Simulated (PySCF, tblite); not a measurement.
Parent: `[CH2:1]=[CH:2][F:3]`, C2H3F.

Computed geometry: GFN2-xTB, gas phase. One conformer each, not checked by frequencies here.

```
coordinate of the parent    value
                   C1=C2  1.314 Å
                   C2–F3  1.342 Å
                C1–C2–F3   122.0°
```

Task: How does the shared frame change in `[F:1]/[CH:2]=[CH:3]\[C:4]([F:5])=[C:6]([F:7])[F:8]` with C2–C3–C4–F5 0°, C4H2F4? Atoms pair as C1 = C3, C2 = C2, F3 = F1 (parent first).

Result: 
```tsv
parent	relative	value in the relative	change
C1=C2	C3=C2	1.332 Å	+0.018
C2–F3	C2–F1	1.328 Å	-0.014
C1–C2–F3	C3–C2–F1	123.9°	+1.9
```

Of the parent's bonds, C1–C2 changes most (+0.018 Å). Bonds of the relative outside the shared frame: C3–C4 1.446, C4–F5 1.341, C4=C6 1.338, C6–F7 1.328, C6–F8 1.320 Å. Point group Cs → Cs.

Task: How does the shared frame change in `[O:1]=[S:2](=[O:3])(/[CH:4]=[CH:5]\[F:6])[C:7]([F:8])([F:9])[F:10]` with O1–S2–C4–C5 -170°, C3H2F4O2S? Atoms pair as C1 = C4, C2 = C5, F3 = F6 (parent first).

Result: 
| parent | relative | value in the relative | change |
| --- | --- | --- | --- |
| C1=C2 | C4=C5 | 1.319 Å | +0.005 |
| C2–F3 | C5–F6 | 1.320 Å | -0.022 |
| C1–C2–F3 | C4–C5–F6 | 122.8° | +0.8 |

Of the parent's bonds, C2–F3 changes most (-0.022 Å). Bonds of the relative outside the shared frame: O1=S2 1.424, S2=O3 1.422, S2–C4 1.791, S2–C7 1.897, C7–F8 1.329, C7–F9 1.334, C7–F10 1.321 Å. Point group Cs → C1.

Task: How does the shared frame change in `[CH3:1][C:2](=[O:3])[NH:4]/[CH:5]=[CH:6]/[F:7]` with C1–C2–N4–C5 180°, C2–N4–C5–C6 180°, C4H6FNO? Atoms pair as C1 = C5, C2 = C6, F3 = F7 (parent first).

Result: 
| parent | relative | value in the relative | change |
| --- | --- | --- | --- |
| C1=C2 | C5=C6 | 1.325 Å | +0.011 |
| C2–F3 | C6–F7 | 1.345 Å | +0.003 |
| C1–C2–F3 | C5–C6–F7 | 120.9° | -1.1 |

Of the parent's bonds, C1–C2 changes most (+0.011 Å). Bonds of the relative outside the shared frame: C1–C2 1.511, C2=O3 1.206, C2–N4 1.374, N4–C5 1.383 Å. Point group Cs → Cs.

Task: How does the shared frame change in `[CH3:1][CH2:2][O:3]/[CH:4]=[CH:5]/[F:6]` with C1–C2–O3–C4 180°, C2–O3–C4–C5 0°, C4H7FO? Atoms pair as C1 = C4, C2 = C5, F3 = F6 (parent first).

Result: 
```json
{"parent": "C1=C2", "relative": "C4=C5", "value in the relative": "1.326 Å", "change": "+0.012"}
{"parent": "C2–F3", "relative": "C5–F6", "value in the relative": "1.353 Å", "change": "+0.011"}
{"parent": "C1–C2–F3", "relative": "C4–C5–F6", "value in the relative": "119.3°", "change": "-2.7"}
```

Of the parent's bonds, C1–C2 and C2–F3 change most and about equally (+0.011 to +0.012 Å). Bonds of the relative outside the shared frame: C1–C2 1.520, C2–O3 1.417, O3–C4 1.345 Å. Point group Cs → Cs.
